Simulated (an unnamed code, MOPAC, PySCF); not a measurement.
Species: C4H9O, charge 0, multiplicity 2. SMILES: [O]CC(C)C
Geometry: optimised at B3LYP-D3(BJ)/def2-TZVP (unnamed code).

Unscaled harmonic wavenumbers (cm⁻¹) in rising order, each level at the stationary point that it reaches from this structure (no distance between atoms moves by over 0.3 Å); the order of modes can differ between levels, and a negative number is imaginary. B3LYP-D3(BJ)/def2-TZVP (PySCF, at the structure above): 124, 220, 236, 264, 341, 397, 469, 506, 824, 926, 937, 973, 1011, 1063, 1139, 1195, 1222, 1315, 1340, 1354, 1377, 1404, 1424, 1490, 1494, 1504, 1512, 2845, 2904, 3012, 3020, 3026, 3077, 3085, 3095, 3108.

AM1 (MOPAC): 62, 157, 176, 286, 380, 438, 555, 727, 971, 985, 1019, 1032, 1066, 1208, 1219, 1230, 1270, 1328, 1372, 1391, 1392, 1395, 1396, 1409, 1432, 1442, 1499, 2942, 3018, 3030, 3060, 3063, 3065, 3066, 3155, 3156. Zero-point energy 77.8 against 76.1 kcal/mol; where all levels lie over 400 cm⁻¹, the wavenumbers are on average 1.046 times those of B3LYP-D3(BJ)/def2-TZVP.

PM3 (MOPAC): 73, 176, 192, 295, 380, 430, 532, 589, 908, 955, 963, 975, 988, 1118, 1131, 1152, 1164, 1251, 1290, 1308, 1403, 1404, 1407, 1409, 1414, 1415, 1452, 2884, 2892, 2963, 3076, 3077, 3082, 3085, 3177, 3178. Zero-point energy 76.0 against 76.1 kcal/mol; where all levels lie over 400 cm⁻¹, the wavenumbers are on average 1.005 times those of B3LYP-D3(BJ)/def2-TZVP.

HF/6-31G* (unnamed code): 139, 239, 263, 283, 370, 439, 532, 625, 880, 1009, 1019, 1049, 1095, 1162, 1242, 1304, 1353, 1452, 1504, 1550, 1561, 1573, 1592, 1635, 1640, 1649, 1658, 3170, 3190, 3192, 3199, 3215, 3250, 3257, 3268, 3284. Zero-point energy 82.7 against 76.1 kcal/mol; where all levels lie over 400 cm⁻¹, the wavenumbers are on average 1.097 times those of B3LYP-D3(BJ)/def2-TZVP.

B3LYP/6-31G* (unnamed code): 128, 224, 242, 263, 340, 410, 496, 599, 824, 932, 943, 978, 1029, 1083, 1144, 1203, 1235, 1327, 1357, 1388, 1394, 1430, 1447, 1520, 1523, 1533, 1541, 2873, 2936, 3027, 3036, 3041, 3097, 3105, 3114, 3132. Zero-point energy 77.0 against 76.1 kcal/mol; where all levels lie over 400 cm⁻¹, the wavenumbers are on average 1.018 times those of B3LYP-D3(BJ)/def2-TZVP.
